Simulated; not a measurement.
Reactions of `F[SiH2]C[SiH](F)F`.

Isolated molecules relaxed with PBE0-D4/def2-TZVP; ΔE leaves out vibrations. CCSD(T)/CBS is the MP2 limit (def2-TZVPP, def2-QZVPP) plus CCSD(T) − MP2 in def2-TZVPP, frozen cores. This one scheme is used for every species, atoms too. DFT in def2-TZVPP. B3LYP here is the variant with VWN-RPA as its local correlation; programs differ in this. Open shells (•) are unrestricted, without spin–orbit coupling. Spin–orbit coupling would lower the free atoms: a little for C, F, Si. Elements past krypton have def2 core potentials. For Ge, Te outer-core shells are correlated without core-valence functions, so the limit isn't a true one: a few kJ/mol of doubt a bond, and 10 to 20 or more in all where bonds break to atoms. Scalar relativity is left out up to krypton. Each species was taken in one conformer, which may not be the lowest.

```tsv
reaction	PBE0-D4 (kJ/mol)	MP2/CBS(def2) (kJ/mol)	B3LYP-D4 (kJ/mol)	CCSD(T)/CBS(def2) (kJ/mol)
`F[SiH2]C[SiH](F)F` + `N[SiH](F)F` → `F[SiH2]N[SiH](F)F` + `C[SiH](F)F`	-62	-68	-68	-67
`F[SiH2]C[SiH](F)F` + `N[SiH](Cl)Cl` → `F[SiH](F)N[SiH](Cl)Cl` + `C[SiH2]F`	-60	-66	-66	-65
`F[SiH2]C[SiH](F)F` + `[GeH3][CH2][TeH]` → `F[SiH2]C[TeH]` + `F[SiH](F)[CH2][GeH3]`	-4	-3	-4	-4
`F[SiH2]C[SiH](F)F` + `C=CC[O][AlH2]` → `F[SiH](F)C[O][AlH2]` + `C=CC[SiH2]F`	38	41	35	41
`F[SiH2]C[SiH](F)F` → `C[SiH2][Si](F)(F)F`	-8	11	-2	4
`F[SiH2]C[SiH](F)F` + `N[SiH2][SiH3]` → `F[SiH2]N[SiH2][SiH3]` + `C[SiH](F)F`	-68	-74	-74	-73
`F[SiH2]C[SiH](F)F` + `C=C[SiH](F)[GeH3]` → `C=C[SiH](F)[SiH2]F` + `F[SiH](F)[CH2][GeH3]`	48	51	48	48
`F[SiH2]C[SiH](F)F` → C• + 3 F• + 5 H• + 2 Si•	4222	4395	4244	4294
`F[SiH2]C[SiH](F)F` → `FC[SiH2]F` + `F[SiH]`	494	528	476	498
`F[SiH2]C[SiH](F)F` + `BO` → `BOC[SiH](F)F` + `F[SiH3]`	130	139	121	131
```

Largest T1 diagnostic: 0.015, for `F[SiH]`.

Wall times of runs on species here (3 to 13 atoms): PBE0-D4/def2-TZVPP single point (23 runs), 0.4 to 7.5 s each on 2 to 4 threads, plus one NVIDIA H100 GPU for 3 of the runs; PBE0-D4/def2-TZVP vibrational analysis (13 runs), 3.7 s to 4.8 min each on 2 to 4 threads, plus one NVIDIA H100 GPU for 2 of the runs. They ran on various AMD EPYC, Arm Neoverse and Intel Xeon processors (where recorded). Some hosts and some GPUs were shared with other jobs. The program was a development build.
